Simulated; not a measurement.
Input:

Input:
```yaml
crystal:
  periodic: [false, false, false]
  atoms:
    - {symbol: C, position_ang: [2.93307085, 0.59380902, 0.58962466]}
    - {symbol: C, position_ang: [1.50060242, 0.30234062, 0.85045678]}
    - {symbol: C, position_ang: [0.67211539, 0.18847500, -0.43221942]}
    - {symbol: C, position_ang: [-0.82107137, -0.16243063, -0.26928576]}
    - {symbol: C, position_ang: [-1.54274253, 0.90052832, 0.56897371]}
    - {symbol: C, position_ang: [-0.99159262, -1.53763526, 0.38870776]}
    - {symbol: C, position_ang: [-1.44965570, -0.20197776, -1.66846077]}
    - {symbol: H, position_ang: [3.39855014, 0.29179154, -0.33950828]}
    - {symbol: H, position_ang: [3.56911655, 1.00011484, 1.36400793]}
    - {symbol: H, position_ang: [1.08429960, 1.07280945, 1.50738203]}
    - {symbol: H, position_ang: [1.41497045, -0.63486877, 1.42237305]}
    - {symbol: H, position_ang: [1.13376596, -0.56883666, -1.07520481]}
    - {symbol: H, position_ang: [0.74652205, 1.13527943, -0.97648619]}
    - {symbol: H, position_ang: [-2.61448322, 0.69385264, 0.61003258]}
    - {symbol: H, position_ang: [-1.41021894, 1.89580211, 0.13796866]}
    - {symbol: H, position_ang: [-1.17382516, 0.92596851, 1.59530935]}
    - {symbol: H, position_ang: [-0.46351185, -2.31010070, -0.17552360]}
    - {symbol: H, position_ang: [-0.61192479, -1.54869817, 1.41139380]}
    - {symbol: H, position_ang: [-2.04730924, -1.81528047, 0.42788505]}
    - {symbol: H, position_ang: [-1.35593613, 0.76518093, -2.16767300]}
    - {symbol: H, position_ang: [-0.96237130, -0.95184946, -2.29600410]}
    - {symbol: H, position_ang: [-2.51200250, -0.44982098, -1.61273434]}
basis:
  gaussian:
    orbitals: def2-TZVPD
hamiltonian:
  xc: {name: r2SCAN0}
magnetization: {spin_polarized: true, initial_magnetization: 1}
output: {forces: true}
```

**Question.** What final total energy does it print?

**Answer.** -275.62792 Eh (r2SCAN0/def2-TZVPD). The basis has 394 functions.

It need not be the lowest isomer of its formula.
